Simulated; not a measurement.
All-electron atom: Sn11+ in [Ar] 3d10 4p6 4d3 4f2 (not the ground configuration). Calculated with a radial shooting solver on a logarithmic mesh with Libxc functionals: scalar-relativistic Kohn-Sham, BLYP, spin-polarised, spherical densities, finite nucleus; open shells are filled with parallel spins first (spin-orbit coupling, left out, can overturn this in heavy ions); Fermi nuclear charge, rms radius 4.6519 fm.

Local quantities along the radius. ELF = 1/(1 + alpha^2) is the electron localisation function; alpha = (tau - tau_W)/tau_unif compares the Pauli kinetic energy density with that of the uniform gas (summed over spins); r v_xc is r times the local exchange-correlation potential of spin up (hartree bohr); -r V(r) is the screened charge that the Kohn-Sham potential of spin up presents (atomic units). tau is taken from the large components.

r (bohr)    ELF    alpha   r v_xc  -r V(r)
0.001142  0.999  0.02341  -0.1037    49.77
0.001298  0.999  0.02341  -0.1092    49.73
0.001475  0.999  0.02353  -0.1157    49.69
0.001676  0.999  0.02379  -0.1232    49.64
0.001921  0.999  0.02422  -0.1323    49.58
0.002183  0.999  0.02479  -0.1421    49.51
0.002481  0.999  0.02556  -0.1532    49.44
0.00282   0.999  0.02656  -0.1657    49.35
0.003205  0.999  0.02783  -0.1795    49.26
0.003642  0.999  0.02943  -0.1948    49.15
0.00414   0.999  0.03144  -0.2116    49.03
0.004705  0.999  0.03396  -0.2299    48.89
0.005348  0.999  0.03714  -0.2498    48.73
0.006127  0.998  0.04146  -0.2725    48.54
0.006963  0.998  0.04672  -0.2954    48.34
0.007914  0.997  0.05355  -0.3194    48.11
0.008995  0.996  0.06255  -0.3444    47.85
0.01022   0.994  0.07461  -0.3701    47.57
0.01162   0.992  0.09107  -0.3959    47.25
0.01321   0.987   0.1140  -0.4213    46.89
0.01501   0.979   0.1466  -0.4458    46.49
0.01706   0.964   0.1939  -0.4685    46.04
0.01954   0.933   0.2690  -0.4900    45.52
0.02221   0.877   0.3750  -0.5072    44.98
0.02525   0.780   0.5305  -0.5212    44.38
0.02869   0.641   0.7477  -0.5323    43.72
0.03261   0.490    1.019  -0.5417    42.99
0.03706   0.376    1.289  -0.5516    42.21
0.04212   0.323    1.448  -0.5664    41.35
0.04788   0.335    1.408  -0.5943    40.43
0.05441   0.410    1.200  -0.6426    39.45
0.06234   0.536   0.9313  -0.7102    38.34
0.07085   0.652   0.7307  -0.7750    37.21
0.08053   0.729   0.6100  -0.8299    36.01
0.09153   0.755   0.5692  -0.8696    34.73
0.104     0.727   0.6128  -0.8915    33.38
0.1182    0.632   0.7635  -0.8961    31.98
0.1344    0.479    1.042  -0.8889    30.52
0.1527    0.349    1.367  -0.8819    29.01
0.1736    0.314    1.478  -0.8983    27.48
0.1989    0.399    1.227  -0.9715    25.87
0.226     0.554   0.8963   -1.071    24.36
0.2569    0.690   0.6705   -1.152    22.87
0.292     0.758   0.5658   -1.192    21.42
0.3318    0.758   0.5645   -1.184    20.05
0.3771    0.677   0.6912   -1.132    18.78
0.4286    0.477    1.048   -1.054    17.61
0.4872    0.261    1.685  -0.9780    16.55
0.5537    0.199    2.006  -0.9523    15.60
0.6344    0.314    1.477   -1.058    14.79
0.721     0.514   0.9723   -1.167    14.13
0.8195    0.627   0.7715   -1.207    13.52
0.9314    0.626   0.7722   -1.183    12.98
1.059     0.538   0.9266   -1.101    12.54
1.203     0.379    1.280  -0.9776    12.20
1.367     0.202    1.985  -0.8316    11.93
1.554     0.081    3.379  -0.6901    11.73
1.766     0.025    6.201  -0.5760    11.59
2.024     0.006    12.72  -0.4815    11.49
2.3       0.001    27.19  -0.3849    11.39
2.614     0.000    64.94  -0.2803    11.28
2.971     0.000    180.0  -0.2093    11.21
3.377     0.000    602.9  -0.1639    11.16

On this mesh the ELF has minima near r = 0.042, 0.17, 0.55 bohr, which separate the shells, and maxima near 0.092 (0.76), 0.33 (0.76), 0.82 (0.63).

Run time: the run behind this needed 0.27 s of wall time on one thread of Arm Neoverse N1. The host was shared with other jobs, which can slow a run.
